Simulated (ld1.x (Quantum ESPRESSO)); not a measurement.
How hard is this Rh (Z = 45) PAW potential?

* Element: rhodium (Rh)
* Generator: ld1.x (Quantum ESPRESSO) 7.5
* Type: PAW
* Functional: PBE
* Relativity: scalar-relativistic
* Frozen core: [Kr]
* Valence charge: 9
* Reference configuration: 4d7 5s0 5p0 (charge +2)
* Partial waves: 5s (bound, empty): rcut 1.95, rcutus 2.20 bohr; 5s channel at -1.05 Ry: rcut 1.95, rcutus 2.20 bohr; 5p (bound, empty): rcut 1.80, rcutus 2.35 bohr; 5p channel at 5.27 Ry: rcut 1.80, rcutus 2.35 bohr; 4d (bound): rcut 1.25, rcutus 1.55 bohr; 4d channel at -1.2 Ry: rcut 1.25, rcutus 1.55 bohr
* Local potential: all-electron potential smoothed inside 1.20 bohr (lloc = -1)
* Core correction: Bessel-smoothed model core, default radius (core density twice the valence density)
* Augmentation charge: PSQ, inside the norm-conserving radii

The pseudo-atom Hamiltonian at the reference potential is diagonalised in spherical Bessel functions j_l(qr) that vanish at 20 bohr, with q² up to the cutoff. All-electron valence levels (Ry): 5s -1.4460, 5p -1.0131, 4d -1.8920.

How do the lowest levels (Ry) of each channel move with the cutoff, and are there ghosts?

| cutoff (Ry) | s #1 | s #2 | s #3 | p #1 | p #2 | p #3 | d #1 | d #2 | f #1 | f #2 | Σ f·Δε (mRy) |
| --- | --- | --- | --- | --- | --- | --- | --- | --- | --- | --- | --- |
| 8 | -7.8218 | -1.4451 | -0.5354 | -1.0093 | -0.4070 | -0.2206 | -0.9812 | -0.3794 | -0.2908 | -0.1672 | 6376.2 |
| 15 | -11.2425 | -1.4458 | -0.5359 | -1.0130 | -0.4093 | -0.2221 | -1.3414 | -0.4441 | -0.2922 | -0.1686 | 3854.6 |
| 25 | -14.0662 | -1.4460 | -0.5360 | -1.0131 | -0.4098 | -0.2226 | -1.7633 | -0.4961 | -0.2928 | -0.1691 | 901.6 |
| 45 | -15.4777 | -1.4461 | -0.5360 | -2.8209 | -1.0131 | -0.4091 | -1.8913 | -0.5093 | -0.2932 | -0.1694 | 5.4 |
| 60 | -15.6559 | -1.4461 | -0.5360 | -3.2562 | -1.0131 | -0.4091 | -1.8917 | -0.5093 | -0.2932 | -0.1695 | 2.9 |
| 90 | -15.7005 | -1.4461 | -0.5360 | -3.4334 | -1.0131 | -0.4091 | -1.8920 | -0.5093 | -0.2932 | -0.1695 | 0.4 |
| 400 | -15.7030 | -1.4461 | -0.5360 | -3.4440 | -1.0131 | -0.4091 | -1.8921 | -0.5093 | -0.2932 | -0.1695 | 0.0 |

Result: ghost states, extra bound levels that the all-electron valence spectrum of the same l lacks: s at -213.6 eV, p at -46.9 eV (a true bound ghost makes a file unfit for plane-wave use); 10 mRy is reached at 45 Ry and 1 mRy at 70 Ry.

Test run stopped at test 5 of 7 (negative rho).

Timing: the run behind this took 2.5 s on one thread (processor not recorded).
